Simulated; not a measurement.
Born–Oppenheimer molecular dynamics of BClFH4N (8 atoms, charge 0, multiplicity 1). It starts at the highest image of a converged band, a first-order saddle point between two minima.

The calculation used RKS PBE-D4/def2-SVP.

| Item | Value |
| --- | --- |
| ensemble | NVE (velocity Verlet) |
| time step | 0.5 fs |
| steps asked | 200 |
| starting velocities drawn for | 100 K |
| seed | 2470 |

First frame:

```xyz
8
Properties=species:S:1:pos:R:3
B -0.056 -0.441 -0.034
F -0.356 0.336 1.613
H 1.040 -0.016 -0.322
Cl -1.459 -0.010 -1.056
N -0.149 -1.759 0.681
H -0.950 -2.354 0.443
H 0.712 -2.310 0.749
H -0.352 -0.725 1.688
```

**Question.** What does the run give?

**Answer.** All steps were run.

```yaml
steps_done: 200
time_covered: 100 fs
mean_temperature_over_the_second_half: 767 K
spread_of_the_potential_energy_over_the_second_half: 14.2 meV per atom
mean_potential_energy_of_the_second_half_above_the_start: -64.7 meV per atom
```

The conserved energy stayed within 0.24 meV per atom of its start (net change -0.11 meV per atom), so the integration is sound. The kinetic energy rose, since the run started high on the potential surface and went downhill. A run of 0.1 ps of so small a system gives no equilibrium averages. The orbitals stay closed-shell, which can raise the energy where a bond breaks towards radicals; this wasn't checked here.

**Question.** What happens to the structure?

**Answer.** Between its relaxed ends the band would form F2–H8 and break B1–F2, N5–H8. These pairs go: F2–H8 1.06 → 2.97 Å, B1–F2 1.85 → 1.27 Å, N5–H8 1.46 → 1.05 Å. In the last frame they stand as before the step (other bonds may differ from the relaxed reactants and products). It ends as one piece, BClFH4N. Pairs count as bonded within 1.25 times the sum of covalent radii (0.12 Å more for H–H). This is one draw of velocities; another would differ in detail.

**Question.** How do temperature and energy run in time?

**Answer.** 
```tsv
time (fs)	T (K)	potential energy less start (eV)	conserved less start (meV/atom)
0	100	0.000	0.00
3	59	0.033	0.05
6	61	0.031	0.01
9	27	0.057	0.04
12	55	0.035	0.03
15	83	0.013	0.04
18	162	-0.048	0.02
21	275	-0.136	0.06
24	540	-0.341	0.03
27	908	-0.627	0.00
30	1244	-0.887	0.01
33	1536	-1.115	-0.13
36	1296	-0.928	-0.10
39	768	-0.518	0.09
42	951	-0.660	-0.03
45	1320	-0.948	-0.15
48	1106	-0.780	-0.02
51	864	-0.593	0.01
54	759	-0.511	0.03
57	809	-0.551	-0.05
60	777	-0.525	0.00
63	773	-0.522	-0.01
66	798	-0.542	-0.07
69	675	-0.446	-0.04
72	516	-0.323	0.00
75	535	-0.337	0.03
78	859	-0.589	-0.10
81	887	-0.611	-0.03
84	846	-0.580	-0.12
87	619	-0.402	0.03
90	591	-0.381	0.01
93	775	-0.524	-0.12
96	824	-0.561	0.10
99	1167	-0.830	-0.22
```

Time of the run: 6.8 min on 1 thread of Arm Neoverse V1, on a shared host, peak memory 0.1 GiB.
